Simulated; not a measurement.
The numbers below are computed, except where a source is named.
Question: The astatine ion At2+, [Hg] 6p3. Code: a radial shooting solver on a logarithmic mesh with Libxc functionals. Model: non-relativistic Kohn-Sham, PBE, spin-polarised, spherical densities, point nucleus. Every spin shell is full or empty, so the densities are truly spherical. Functionals are evaluated on that one density, not self-consistently. Rank these exchange functionals by their error against the exact value of the orbitals, and give that value: LDA, B88, PBE, PBEsol, WC, AM05, B86b, TPSS, SCAN, r2SCAN, MS2, Tao-Mo, TASK.

Answer: Exact: -379.775 hartree. From best to worst, with 100 (|E| - |E exact|)/|E exact| (equal figures are ties): SCAN +0.02, B88 +0.03, B86b -0.04, r2SCAN -0.21, PBE -0.37, TPSS -0.47, WC -0.64, MS2 -0.70, Tao-Mo -0.86, PBEsol -1.79, TASK -1.79, AM05 -3.55, LDA -3.73.

Run time: the run behind this needed 0.45 s of wall time on one thread (processor not recorded).
